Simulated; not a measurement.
Results of a calculation; reference values are marked as such.
Fm V, 96 electrons, occupied as [Rn] 5f10. Level of theory: Dirac Kohn-Sham, exchange-only B88, spin-unpolarised, spherical densities, finite nucleus; open shells fill j = l - 1/2 first; Fermi nuclear charge, rms radius 5.89 fm (estimated from 0.836 A^(1/3) + 0.57 fm) (a radial shooting solver on a logarithmic mesh with Libxc functionals).

Radial electron density D(r) = 4 pi r^2 rho(r):

r (bohr),D(r) (e/bohr)
0.001865,72.79
0.002171,84.38
0.002507,96.15
0.002895,108.4
0.003344,120.8
0.003893,133.4
0.004496,144.2
0.005192,153.3
0.005996,159.8
0.006981,163.3
0.008062,163.2
0.00931,159.9
0.01075,154.2
0.01252,147.5
0.01446,142.7
0.0167,141.7
0.01928,146.3
0.02245,157.6
0.02592,172.4
0.02994,187.0
0.03457,196.3
0.04025,196.0
0.04648,186.0
0.05368,171.7
0.062,161.9
0.07218,164.3
0.08336,178.0
0.09627,192.6
0.1112,194.1
0.1294,175.2
0.1495,147.4
0.1726,128.8
0.1994,129.9
0.2321,142.8
0.268,145.1
0.3096,126.0
0.3575,93.94
0.4162,65.63
0.4806,53.85
0.5551,51.76
0.6411,49.53
0.7463,42.38
0.8619,33.39
0.9954,25.49
1.15,19.47
1.338,14.26
1.546,9.795
1.785,5.942
2.061,3.085
2.4,1.270
2.771,0.4431
3.201,0.1223
3.696,0.02580
4.303,0.003571
4.97,0.0003818

D(r) has 4 maxima, at r = 0.00744, 0.0372, 0.105, 0.253 bohr, and minima at 0.0160, 0.0656, 0.184 bohr, inside which lie 2.13, 10.82, 30.34 electrons.

Cost: the calculation behind this needed 0.25 s on one thread (processor not recorded).
